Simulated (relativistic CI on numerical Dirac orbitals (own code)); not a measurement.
# Calculated levels, Cm LXXXIII

Method of calculation: Dirac-Coulomb-Breit CI, orbitals from a KLI potential per configuration, a model potential for QED, unscaled Slater integrals (own radial code, finite nucleus).

Configuration list (outside the closed core [Ne]): 3s²3p², 3s²3p3d, 3s3p³, 3s²3d², 3p⁴, 3s3p²3d, 3p²3d², 3s3p3d², 3p³3d, 3s²3d4s, 3s²3d4p, 3s²3p4s, 3s3p3d4s, 3s²3p4p, 3p³4s, 3s3p3d4p, 3p³4p, 3s²3p4d, 3s²3p4f, 3s3p²4s, 3p²3d4s, 3p²3d4p, 3s3p²4p, 3s3p²4d, 3s3p²4f, 3s²4s², 3s²3p5s, 3s²4s4p, 3s²3p5p, 3s²3p5d, 3s²3p5f, 3s²4p², 3s²3p5g, 3s3p4s², 3s3p4s4p, 3s3p²5s. Levels of other configurations are missing.

The lowest level is 3s²3p² ³P0, with 67 % of that term; Hund's rules for 3s²3p² give ³P with J = 0, in agreement.

| No. | Configuration | Term | J | E (Ry) | % | Next component (%) | Lifetime (s) |
| --- | --- | --- | --- | --- | --- | --- | --- |
| 1 | 3s²3p² | ³P | 0 | 0.000 | 67 | 32 ¹S |  |
| 2 | 3s²3p² | ³P | 1 | 94.419 | 100 |  | 8.15e-11 |
| 3 | 3s²3p² | ¹D | 2 | 95.296 | 66 | 34 ³P | 1.33e-09 |
| 4 | 3s3p³ | ³P° | 2 | 113.841 | 48 | 24 ⁵S° | 1.61e-11 |
| 5 | 3s3p³ | ¹P° | 1 | 116.179 | 22 | 22 ³D° | 2.07e-13 |
| 6 | 3s²3p3d | ³F° | 2 | 116.867 | 74 | 19 ¹D° | 4.36e-11 |
| 7 | 3s²3p3d | ³D° | 1 | 122.250 | 36 | 23 ¹P° | 1.77e-14 |
| 8 | 3s3p²3d | ³D | 1 | 136.826 | 48 | 34 ⁵F | 8.46e-12 |
| 9 | 3s3p²3d | ³D | 2 | 137.636 | 30 | 16 ³F | 8.58e-12 |
| 10 | 3s²3p3d | ³P° | 2 | 138.791 | 47 | 35 ³D° | 7.63e-13 |
| 11 | 3s²3p3d | ³F° | 3 | 139.040 | 47 | 30 ¹F° | 9.79e-13 |
| 12 | 3s3p²3d | ³D | 3 | 158.296 | 38 | 17 ⁵D | 9.34e-13 |
| 13 | 3s3p²3d | ³D | 2 | 159.818 | 26 | 25 ³F | 8.77e-13 |
| 14 | 3s²3p² | ³P | 2 | 190.570 | 65 | 34 ¹D | 1.79e-11 |
| 15 | 3s²3p² | ¹S | 0 | 192.663 | 67 | 32 ³P | 2.30e-11 |
| 16 | 3s3p³ | ³D° | 2 | 206.995 | 49 | 44 ⁵S° | 1.84e-13 |
| 17 | 3s3p³ | ³D° | 3 | 209.056 | 95 | 3 3s²3p3d ³F° | 2.67e-13 |
| 18 | 3s3p³ | ³P° | 0 | 209.877 | 78 | 21 3s²3p3d ³P° | 1.81e-13 |
| 19 | 3s3p³ | ¹D° | 2 | 211.176 | 46 | 19 3s²3p3d ³D° | 8.78e-14 |
| 20 | 3s3p³ | ³P° | 1 | 211.496 | 24 | 18 3s²3p3d ³P° | 1.22e-13 |
| 21 | 3s3p³ | ³P° | 1 | 213.053 | 34 | 27 ³S° | 2.69e-14 |
| 22 | 3s²3p3d | ³F° | 3 | 215.250 | 48 | 38 ¹F° | 4.13e-14 |
| 23 | 3s²3p3d | ³P° | 1 | 216.403 | 37 | 28 ³D° | 1.95e-14 |
| 24 | 3s²3p3d | ³P° | 0 | 216.403 | 78 | 22 3s3p³ ³P° | 2.53e-14 |
| 25 | 3s3p³ | ¹D° | 2 | 216.594 | 30 | 30 3s²3p3d ³D° | 1.60e-14 |
| 26 | 3s3p²3d | ⁵F | 2 | 228.286 | 35 | 21 ³F | 8.97e-13 |
| 27 | 3s3p²3d | ⁵D | 0 | 228.758 | 77 | 16 ³P | 4.10e-12 |
| 28 | 3s3p²3d | ⁵D | 1 | 228.988 | 48 | 24 ⁵F | 1.43e-12 |
| 29 | 3s3p²3d | ⁵F | 3 | 229.614 | 40 | 36 ³F | 1.25e-12 |
| 30 | 3p⁴ | ³P | 2 | 231.328 | 34 | 17 ¹D | 1.09e-13 |
| 31 | 3s3p²3d | ³G | 4 | 231.448 | 33 | 27 ³F | 8.32e-12 |
| 32 | 3s²3p3d | ³F° | 4 | 232.555 | 99 |  | 4.59e-11 |
| 33 | 3s3p²3d | ³F | 2 | 232.711 | 50 | 11 ³P | 8.27e-14 |
| 34 | 3p⁴ | ¹S | 0 | 232.968 | 39 | 20 ³P | 9.42e-14 |
| 35 | 3s²3p3d | ¹D° | 2 | 233.687 | 44 | 43 ³P° | 1.08e-12 |
| 36 | 3s3p²3d | ³D | 3 | 233.740 | 29 | 22 ¹F | 3.72e-14 |
| 37 | 3s3p²3d | ³P | 1 | 234.270 | 26 | 20 ⁵P | 3.49e-14 |
| 38 | 3s3p²3d | ³G | 3 | 234.540 | 34 | 25 ³F | 3.38e-14 |
| 39 | 3s3p²3d | ³D | 1 | 234.672 | 46 | 13 ⁵P | 3.08e-14 |
| 40 | 3s3p²3d | ³D | 2 | 234.987 | 26 | 13 ⁵P | 2.27e-14 |
| 41 | 3s²3p3d | ³D° | 3 | 235.684 | 66 | 31 ¹F° | 4.54e-13 |
| 42 | 3s²3p3d | ¹P° | 1 | 236.877 | 61 | 27 ³P° | 6.10e-13 |
| 43 | 3s3p²3d | ³F | 2 | 237.296 | 24 | 20 3s²3d² ³F | 1.79e-14 |
| 44 | 3s3p²3d | ³D | 1 | 237.735 | 37 | 26 ¹P | 1.68e-14 |
| 45 | 3s3p²3d | ³P | 0 | 238.029 | 29 | 23 3s²3d² ³P | 2.15e-14 |

Energies count from the lowest computed level; ° marks odd parity; lifetimes are radiative, by E1, M1, E2, M2 decay to levels of this space only.

The mean weight of the leading LS term, summed over parents, in these 45 levels is 48 %, and that of the leading jj configuration (from the same eigenvectors) 88 %, so jj coupling describes them better and the LS labels are nominal.

At this charge energies of transitions that change n are usually good to better than 1 %, and those within a shell (Δn = 0) to a few per cent.

LS names give the leading component of a level, which can be under half, so a name can repeat, a term be missing and a line seem to break the LS rules.

Time and hardware: the run behind this needed 2.7 s on one thread (processor not recorded).
